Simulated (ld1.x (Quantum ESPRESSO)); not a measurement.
potassium (K) PAW: all-electron and pseudo phase curves

K (Z = 19), PAW, made with ld1.x (Quantum ESPRESSO) 7.5 (Wu–Cohen, fully relativistic). Core [Ne], reference 3s2 3p6 3d1 4s0 4p0. Waves: 3s (bound): rcut 1.75, rcutus 2.00 bohr; 4s (bound, empty): rcut 1.75, rcutus 2.00 bohr; 3p (bound): rcut 2.00, rcutus 2.25 bohr; 4p (bound, empty): rcut 2.00, rcutus 2.25 bohr; 3d (bound): rcut 3.35, rcutus 4.60 bohr; 3d channel at 2.85 Ry: rcut 3.35, rcutus 4.60 bohr. Local part: all-electron potential smoothed inside 1.60 bohr (lloc = -2). Core correction: a·sin(br)/r model core, default radius (ld1.x builds one for every PAW set, though the input has nlcc=.false.). Augmentation charge: BG, radius 1.70 bohr.

Open shells are filled in proportion to 2j + 1 (rel_dist='average').

The phase is arctan(r·u′/u) with u = r·R(r), unwrapped; energies in Ry, scanned from -5 to 5 Ry. A pole is an energy at which the radial function vanishes at the test radius. The pseudo phase is shifted by a multiple of π to meet the all-electron one at the reference energy, and phase errors are pseudo minus all-electron; the curves can meet again beyond the range given. Levels narrower than the energy grid can be missing from the lists of poles.

| channel | radius (bohr) | reference energy (Ry) | poles, all-electron | poles, pseudo | unbroken range about the reference energy with phases within 0.05 rad | phase error 1 Ry above the reference energy (rad) |
| --- | --- | --- | --- | --- | --- | --- |
| s | 5.01 | -0.22 | 0.12, 2.15 | 0.12, 2.15 | below 3.4 | -0.000 |
| p1/2 | 5.01 | -0.11 | 0.49, 2.58 | 0.48, 2.51 | below 1.3 | -0.002 |
| p3/2 | 5.01 | -0.11 | 0.49, 2.60 | 0.49, 2.52 | below 1.3 | -0.002 |
| d3/2 | 5.01 | -0.05 | 0.12, 1.25, 3.33 | 0.15, 1.85, 3.42 | below 0.0 | +1.163 |
| d5/2 | 5.01 | -0.05 | 0.12, 1.25, 3.33 | 0.16, 1.84, 3.42 | below 0.0 | +1.152 |

The ghost test of this file was not conclusive.

Phases in the d3/2 channel:

```json
{"E (Ry)": "-5.00", "all-electron": "1.482", "pseudo": "1.482"}
{"E (Ry)": "-4.48", "all-electron": "1.477", "pseudo": "1.477"}
{"E (Ry)": "-3.96", "all-electron": "1.471", "pseudo": "1.471"}
{"E (Ry)": "-3.44", "all-electron": "1.464", "pseudo": "1.464"}
{"E (Ry)": "-2.92", "all-electron": "1.454", "pseudo": "1.455"}
{"E (Ry)": "-2.40", "all-electron": "1.443", "pseudo": "1.443"}
{"E (Ry)": "-1.88", "all-electron": "1.426", "pseudo": "1.427"}
{"E (Ry)": "-1.36", "all-electron": "1.401", "pseudo": "1.403"}
{"E (Ry)": "-0.84", "all-electron": "1.356", "pseudo": "1.359"}
{"E (Ry)": "-0.32", "all-electron": "1.221", "pseudo": "1.230"}
{"E (Ry)": "0.20", "all-electron": "-1.740", "pseudo": "-1.639"}
{"E (Ry)": "0.72", "all-electron": "-4.220", "pseudo": "-2.209"}
{"E (Ry)": "1.24", "all-electron": "-4.711", "pseudo": "-4.378"}
{"E (Ry)": "1.76", "all-electron": "-4.906", "pseudo": "-4.682"}
{"E (Ry)": "2.28", "all-electron": "-7.116", "pseudo": "-5.215"}
{"E (Ry)": "2.80", "all-electron": "-7.755", "pseudo": "-7.755"}
{"E (Ry)": "3.32", "all-electron": "-7.853", "pseudo": "-7.843"}
{"E (Ry)": "3.84", "all-electron": "-7.929", "pseudo": "-7.892"}
{"E (Ry)": "4.36", "all-electron": "-8.115", "pseudo": "-7.944"}
{"E (Ry)": "4.88", "all-electron": "-10.592", "pseudo": "-8.042"}
```

Timing: the calculation behind this took 6.3 s of wall time on one thread (processor not recorded).
